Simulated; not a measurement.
These are the eigenvalues of the occupied orbitals of an atom or ion with whole-number occupations (eV). Calculated with a radial shooting solver on a logarithmic mesh with Libxc functionals: scalar-relativistic Kohn-Sham, PBEsol, spin-polarised, spherical densities, finite nucleus; Fermi nuclear charge, rms radius of each element as measured or else 0.836 A^(1/3) + 0.57 fm.

orbital  eigenvalue
1s up     -149411.7
1s down   -149389.7
2s up     -36478.53
2s down   -36443.24
2p up     -31381.50
2p down   -31342.06

Which element is it, and in what charge state? The configuration may be excited. Open shells, if any, are filled with parallel spins first.

Answer. Z = 99, einsteinium, charge +90: Es90+ in [He] 2s2 2p5. The list shows which subshells hold electrons but not how many an open one holds; the 1s level, -5490.8 hartree, gives Z - s = 104.8 by -(Z - s)^2/2, which with screening and relativity narrows Z to a few neighbours, and the depths of the outer levels then fix element, charge and occupations together.

Cost: the run behind this needed 0.07 s of wall time on one thread (processor not recorded).
